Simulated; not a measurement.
Program: an electronic-structure code.

The input (input.yaml):

```yaml
crystal:
  periodic: [false, false, false]
  atoms:
    - { symbol: "N", position_ang: [-0.475386, 0.247256, -0.414458] }
    - { symbol: Si, position_ang: [-0.216299, -1.093712, 0.619124] }
    - { symbol: Br, position_ang: [1.914351, -0.585216, 1.272756] }
    - { symbol: H, position_ang: [0.185045, 0.995011, -0.612703] }
    - { symbol: H, position_ang: [-1.357812, 0.36306, -0.906119] }
basis:
  gaussian: { orbitals: def2-SVP }
hamiltonian:
  xc: pbe0
neb:
  order_check: false
  images: 7
  f_tol: 0.05
  max_iterations: 3
  final_atoms:
    - { symbol: "N", position_ang: [-0.47532982, 0.2473817, -0.41422432] }
    - { symbol: Si, position_ang: [-0.21591129, -1.09424153, 0.61862049] }
    - { symbol: Br, position_ang: [1.91418522, -0.58470847, 1.27315089] }
    - { symbol: H, position_ang: [-1.35726635, 0.36225859, -0.90644677] }
    - { symbol: H, position_ang: [0.18422124, 0.99570871, -0.61250028] }
  initial_path: idpp
  relax_end_points: true
```

Command:

```bash
$ dft run input.yaml --threads 1 --pin off --max-ram 2048MiB --backend cpu --events-out ev --progress --plain --runs-dir out
```

Q: Does this input run?

A: The input was rejected before any iteration.

```
Error: invalid value for `basis.gaussian`: such a run doesn't read neb.relax_end_points; remove what it names
```

Time and hardware: the PBE0/def2-SVP path search behind this (5 atoms in its input) lasted 0.03 s of wall time on one thread of Arm Neoverse V1. The host was shared with other jobs. The program was a development build.
